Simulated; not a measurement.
`CC(Cl)BN` + H–F → `NBF` + `CCCl` at 600 K and 1 bar (ligand exchange at a B–C bond).

Program: an electronic-structure code. Geometries: PBE0-D4/def2-TZVP. ΔE: electronic, gas phase. CCSD(T)/CBS is the MP2 limit (def2-TZVPP, def2-QZVPP) plus CCSD(T) − MP2 in def2-TZVPP, frozen cores. This one scheme is used for every species. One conformer a species, not always the lowest.

```csv
species,CCSD(T)/CBS energy (Eh),H − E (kJ/mol),S (J/(mol·K))
`CC(Cl)BN`,-619.64868,316.5,428.7
H–F,-100.39570,42.3,194.0
`NBF`,-181.19761,145.2,305.2
`CCCl`,-538.89655,212.5,329.5
```

H − E and S are ideal-gas, rigid-rotor, harmonic terms from PBE0-D4/def2-TZVP, for one conformer and one mirror image of each species. 1 Eh = 2625.50 kJ/mol, R = 8.31446 J/(mol·K).

Q: By hand: ΔE, ΔH, ΔS and ΔG.

A: ΔE = (-181.19761) + (-538.89655) − (-619.64868) − (-100.39570) = -0.04978 Eh = -130.7 kJ/mol. Δ(H − E) = 145.2 + 212.5 − 316.5 − 42.3 = -1.1, so ΔH = -131.8 kJ/mol. ΔS = 305.2 + 329.5 − 428.7 − 194.0 = 12.0 J/(mol·K). ΔG = -131.8 − 600 × (12.0)/1000 = -139.0 kJ/mol.

Q: By hand: the equilibrium constant, and the temperature at which ΔG would vanish if ΔH and ΔS stayed fixed.

A: log₁₀ K = −ΔG/(RT ln 10) = 12.1. ΔH and −TΔS have one sign here, so there is no such temperature.

The number of gas molecules stays the same, so ΔS is small and ΔH decides. A doubt of 5 kJ/mol in ΔE shifts log₁₀ K by 0.4 here. Other conformers and mirror images would add mixing entropy, several J/(mol·K) or more a flexible species. These are equilibria of isolated gas molecules and say nothing of rates. Largest T1 diagnostic: 0.012 (customary marks: 0.02 for closed shells, 0.045 for open ones).

ΔS is within the doubt of such terms, so its sign, and with it that verdict, could turn.

Wall times of runs on species here (2 to 12 atoms): PBE0-D4/def2-TZVPP single point (4 runs), 0.15 to 2.9 s each on 2 to 4 threads; CCSD(T)/def2-TZVPP single point (4 runs), 0.25 s to 2.7 min each on 2 to 4 threads; MP2/def2-QZVPP single point (2 runs), 12 to 26 s each on 2 to 4 threads; CCSD(T)/def2-QZVPP single point (2 runs), 0.75 s to 2.8 min each on 2 threads. The processor was Arm Neoverse V1 (where recorded). Some hosts were shared, and the program was a development build.
